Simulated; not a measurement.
```yaml
crystal:
  periodic: [false, false, false]
  atoms:
    - {symbol: Cu, position_ang: [-0.004166, 0.560775, -0.237276]}
    - {symbol: C, position_ang: [1.889591, 0.304697, -0.672037]}
    - {symbol: N, position_ang: [2.993478, -0.031233, -0.877674]}
    - {symbol: C, position_ang: [0.007209, 2.393306, 0.425011]}
    - {symbol: N, position_ang: [0.012850, 3.480757, 0.859776]}
    - {symbol: C, position_ang: [-1.910232, 0.309019, -0.614937]}
    - {symbol: N, position_ang: [-3.020773, -0.024792, -0.785334]}
    - {symbol: N, position_ang: [0.005544, -1.494251, 0.423659]}
    - {symbol: H, position_ang: [0.834221, -1.712627, 0.972170]}
    - {symbol: H, position_ang: [0.034450, -2.052471, -0.426399]}
    - {symbol: H, position_ang: [-0.842192, -1.733180, 0.933021]}
basis:
  gaussian: {orbitals: def2-TZVPD, initial_orbitals: start.molden}
total_charge: -1
magnetization: {spin_polarized: true, initial_magnetization: 1}
hamiltonian: {xc: {name: CAM-B3LYP}, dispersion: d4}
scf: {omitted_lower_state_checks: [starts]}
output: {orbitals: {seedname: orbitals}}
```

The file start.molden holds the orbitals of an earlier run on this structure, at another level or in another basis.

```sh
$ dft run in.yaml --threads 4 --pin off --events-out ev --progress --plain --max-ram 4787MiB
```

Does this run fit into the memory that it is given?

No. It has 334 basis functions, and the program plans for 5.09 GiB where 4.67 GiB are given.

Run time: the CAM-B3LYP-D4/def2-TZVPD single point behind this (11 atoms in its input) lasted 6 s of wall time on 4 threads of Arm Neoverse V2. The host was shared with other jobs. The program was a development build.
